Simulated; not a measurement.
Species: Cm LIV. Configuration: [Kr] 4d7 (the NIST ground configuration).

Method: non-relativistic Kohn-Sham, LDA (Slater exchange, Perdew-Wang correlation), spin-unpolarised, spherical densities, point nucleus; relativity is left out, which matters for an element this heavy; computed with a radial shooting solver on a logarithmic mesh with Libxc functionals.

Energy parts (eV):
| part | energy |
|---|---|
| total | -716962.07 |
| kinetic | 716846.35 |
| electron-nucleus | -1572455.39 |
| Hartree | 147942.01 |
| exchange-correlation | -9295.04 |

Orbitals (lengths in bohr, moments of r in powers of bohr):
orbital,occ.,eigenvalue (eV),<r^4>
1s,2,-112397.5,2.765e-07
2s,2,-21903.73,0.00004283
2p,6,-21313.65,0.00002646
3s,2,-7526.597,0.001279
3p,6,-7244.519,0.001097
3d,10,-6722.485,0.0006856
4s,2,-3546.330,0.01734
4p,6,-3415.570,0.01680
4d,7,-3180.616,0.01499
5s,0,-2058.494,0.1336
5p,0,-1993.567,0.1356

The highest occupied level is 4d at -3180.6 eV. The density falls to 0.001 e/bohr^3 at r = 0.85 bohr. For comparison, the ionisation energy in NIST's Atomic Spectra Database is 3207 eV (theoretical). In exact Kohn-Sham theory the highest level is minus the ionisation energy, but local and semilocal functionals leave it too shallow, through self-interaction and a potential that decays too fast; potentials with the right tail come closer. Summed over all electrons, <r^2> = 2.048 bohr^2, which gives a Langevin (diamagnetic) susceptibility term of -1.62 x 10^-6 cm^3/mol.

Beside tabulated values, note that spin-unpolarised runs miss the spin-polarisation part of the exchange energy of open shells.

Run time: the calculation behind this took 0.08 s of wall time on one thread (processor not recorded).
